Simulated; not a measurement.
Results at the PBE0-D4/def2-TZVP geometry: HOMO–LUMO gap (PBE0/def2-TZVPP) 4.48 eV; size of the dipole moment (ωB97M-V/def2-TZVPP) 7.20 D; HOMO energy (PBE0/def2-TZVPP) -5.62 eV.

Each molecule was computed in one conformer, which needn't be the lowest.

(1) Which molecule gave them?
A. `C[S+](C)[Cu-][N]([SiH3])[SiH3]`
B. `CC#[N+][Cu-][OH]`
C. `CC#[N+][Cu-][F]`
D. `CC(C)(C)[O][Cu-][OH2+]`

## Answers

(1) D. The others give `CC#[N+][Cu-][OH]`: 5.18, 9.79, -5.79; `C[S+](C)[Cu-][N]([SiH3])[SiH3]`: 5.49, 8.45, -6.08; `CC#[N+][Cu-][F]`: 5.83, 10.94, -6.61.

Wall time of a run on species here: PBE0-D4/def2-TZVP vibrational analysis, 1.7 min. It ran on 4 threads of Arm Neoverse V2. Shared host; development build.
